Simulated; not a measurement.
A set of 12 reactions (redistribution), with CCSD(T)/CBS values in kJ/mol:

```csv
reaction,ΔE
`F[SiH2][SbH2]` + `CB(C)[SiH2]N` → `CB(C)[SiH2]F` + `N[SiH2][SbH2]`,-11.4
`BB(O)S` + `[NH2][Ge][F]` → `BB(N)O` + `[F][Ge][SH]`,-55.1
`C[CH2][Cd][Cl]` + `OC[SiH2]Cl` → `[OH][Cd][Cl]` + `CCC[SiH2]Cl`,-93.5
`Cl[SiH2]Cl` + `Cl[Si](Cl)(Cl)I` → `Cl[SiH](Cl)I` + `Cl[SiH](Cl)Cl`,-7.6
`F[SiH2][SbH2]` + `N[SiH](F)S` → `N[SiH2][SbH2]` + `F[SiH](F)S`,6.3
`Br[Si]1(I)C=N1` + `[F][GeH2][Cl]` → `Br[SiH]1C=N1` + `[F][GeH]([Cl])[I]`,0.1
`[AsH2][InH2]` + `N[SiH2][SiH3]` → `N[SiH2][InH2]` + `[SiH3][AsH2]`,23.5
`C[CH2][Cd][Cl]` + `C[SiH]1[SiH2]C1=O` → `C[CH2][Cd][CH3]` + `O=C1[SiH2][SiH]1Cl`,79.6
`C[B]1[CH2][AlH]1` + `C[Se]B(F)F` → `F[B]1[CH2][AlH]1` + `C[Se]B(C)F`,36.2
`[Cl][Hf]([Cl])([Cl])[SeH]` + `[OH][Ge][Cl]` → `[OH][Hf]([Cl])([Cl])[SeH]` + `[Cl][Ge][Cl]`,-5.2
`CO[SiH](C)[SeH]` + `[SiH3][In]([Cl])[Cl]` → `CO[SiH](C)[SiH3]` + `[Cl][In]([Cl])[SeH]`,21.3
`CB(N)C[SiH3]` + `[BH2][GaH][CH3]` → `BB(C)C[SiH3]` + `[CH3][GaH][NH2]`,70.1
```

Isolated molecules relaxed with PBE0-D4/def2-TZVP; ΔE leaves out vibrations. CBS: MP2 limit from def2 TZ/QZ plus the TZ coupled-cluster correction, frozen cores. This one scheme is used for every species. DFT in def2-TZVPP. B3LYP here is the variant with VWN-RPA as its local correlation; programs differ in this. def2 core potentials past Kr. For As, Br, Cd, Ga, Ge, Hf, I, In, Sb, Se outer-core shells are correlated without core-valence functions, which leaves a few kJ/mol of doubt a bond. Scalar relativity is left out up to krypton. Each species was taken in one conformer, which may not be the lowest. Close contacts that the SMILES don't draw, and that count in the energies: H···Si 1.61 Å in `C[SiH]1[SiH2]C1=O`; H···Si 1.61 Å in `O=C1[SiH2][SiH]1Cl`; H···Al 1.95 Å in `C[B]1[CH2][AlH]1`; H···Al 1.99 Å in `F[B]1[CH2][AlH]1`.

Task: Give the mean, mean absolute and largest difference (level minus CCSD(T)/CBS, kJ/mol) for: PBE-D4, B3LYP-D4, ωB97X-V, ωB97M-V, PBE, PBE0, B3LYP, HF/def2-TZVPP, SCS-MP2/def2-TZVPP, CCSD(T)/def2-TZVPP, HF/def2-QZVPP, SCS-MP2/def2-QZVPP, MP2/CBS(def2), CCSD/CBS(def2). (Best estimate.)

Result: the program gave:
```csv
level,mean,mean absolute,largest
PBE-D4,-0.2,4.0,16.6
B3LYP-D4,-0.4,3.5,12.4
ωB97X-V,0.0,2.4,-4.6
ωB97M-V,0.4,2.9,7.4
PBE,-0.4,4.6,18.3
PBE0,0.3,3.2,14.0
B3LYP,-0.7,4.5,14.7
HF/def2-TZVPP,0.1,6.9,32.8
SCS-MP2/def2-TZVPP,0.5,2.5,-8.0
CCSD(T)/def2-TZVPP,0.2,2.6,7.7
HF/def2-QZVPP,-0.3,7.3,33.9
SCS-MP2/def2-QZVPP,0.2,1.5,-3.9
MP2/CBS(def2),0.8,2.8,-7.1
CCSD/CBS(def2),-0.1,1.3,6.0
```

The largest T1 diagnostic in the set is 0.019, for `C[SiH]1[SiH2]C1=O` (customary mark 0.02).

CCSD(T)/CBS is a level of theory with its own doubt, and the functionals carry their triple-zeta basis error, so these figures describe this set and don't rank the functionals.

Wall times of runs on species here (3 to 15 atoms): PBE-D4/def2-TZVPP single point (45 runs), 0.8 to 6 s each on 2 to 4 threads, plus one NVIDIA H100 GPU for 2 of the runs; B3LYP-D4/def2-TZVPP single point (45 runs), 1.2 to 11 s each on 2 to 4 threads, plus one NVIDIA H100 GPU for 2 of the runs; B97M-V/def2-TZVPP single point (39 runs), 2.3 to 18 s each on 2 to 4 threads; MP2/def2-QZVPP single point (39 runs), 4 to 51 s each on 2 to 4 threads, plus one NVIDIA H100 GPU for 3 of the runs; PBE0-D4/def2-TZVP relaxation (45 runs), 5.5 s to 2.3 min each on 2 to 4 threads, plus one NVIDIA H100 GPU for 3 of the runs; PBE0-D4/def2-TZVP vibrational analysis (38 runs), 6.5 s to 5.4 min each on 2 to 4 threads. They ran on various AMD EPYC, Arm Neoverse and Intel Xeon processors (where recorded). Some hosts and some GPUs were shared, so the times are rough. The program was a development build.
